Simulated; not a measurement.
The numbers below are computed, except where a source is named.
All-electron atom: the thallium ion Tl4+ in [Kr] 4d10 4f14 5s2 5p5.5 5d9 5f0.5 (fractional occupations, a model configuration).

Level of theory: scalar-relativistic Kohn-Sham, r2SCAN, spin-polarised, spherical densities, finite nucleus; open shells are filled with parallel spins first (spin-orbit coupling, left out, can overturn this in heavy ions); meta-GGA in the generalised Kohn-Sham scheme; Fermi nuclear charge, rms radius 5.4759 fm (a radial shooting solver on a logarithmic mesh with Libxc functionals).

Energy parts (eV):
total: -550680.55
kinetic: 619909.26
electron-nucleus: -1369130.75
Hartree: 208803.55
exchange-correlation: -10262.61

Orbitals (lengths in bohr, moments of r in powers of bohr; <r^-3> diverges for s and p1/2):
orbital  occ.  eigenvalue (eV)   <1/r>      <r^2>  <r^-3>       <r^4>
1s up       1        -85739.88   99.39  0.0003690       -   3.762e-07
1s down     1        -85739.76   99.39  0.0003690       -   3.762e-07
2s up       1        -15338.95   23.35   0.005605       -  0.00005454
2s down     1        -15338.76   23.35   0.005605       -  0.00005454
2p up       3        -13200.66   20.59   0.004756   28150  0.00004495
2p down     3        -13200.46   20.59   0.004756   28150  0.00004495
3s up       1        -3712.526   8.666    0.03602       -    0.001956
3s down     1        -3712.453   8.666    0.03602       -    0.001956
3p up       3        -3094.405   7.858    0.03724    6517    0.002174
3p down     3        -3094.303   7.858    0.03724    6517    0.002174
3d up       5        -2451.910   7.372    0.03090   794.8    0.001675
3d down     5        -2451.742   7.372    0.03090   794.8    0.001675
4s up       1        -875.8861   3.718     0.1729       -     0.04305
4s down     1        -875.6329   3.717     0.1729       -     0.04305
4p up       3        -672.3629   3.351     0.1977    1587     0.05764
4p down     3        -672.1362   3.351     0.1976    1586     0.05760
4d up       5        -432.3569   3.009     0.2229   171.0     0.07842
4d down     5        -432.0905   3.009     0.2228   171.0     0.07823
4f up       7        -167.2591   2.606     0.2621   34.14      0.1360
4f down     7        -166.9034   2.608     0.2611   34.20      0.1346
5s up       1        -184.8848   1.549     0.8592       -       1.059
5s down     1        -183.3087   1.552     0.8574       -       1.056
5p up       3        -128.8469   1.333      1.117   289.0       1.834
5p down   2.5        -127.1588   1.335      1.116   289.9       1.836
5d up       5         -64.1871   1.023      1.847   21.39       5.441
5d down     4         -62.5764   1.021      1.858   21.28       5.521
5f up     0.5         -19.3925  0.4237      9.995  0.6233       166.4
6s up       0         -48.6534  0.6365      4.615       -       30.39
6s down     0         -47.5174  0.6362      4.606       -       30.16
6p up       0         -35.9946  0.5170      6.764   44.83       65.35
6p down     0         -34.8107  0.5200      6.690   45.54       63.81

The highest occupied level is 5f up at -19.392 eV. The configuration is held as typed, so some empty levels lie below it. Spin moment in Bohr magnetons: 2.

Time and hardware: the run behind this took 0.24 s of wall time on one thread (processor not recorded).
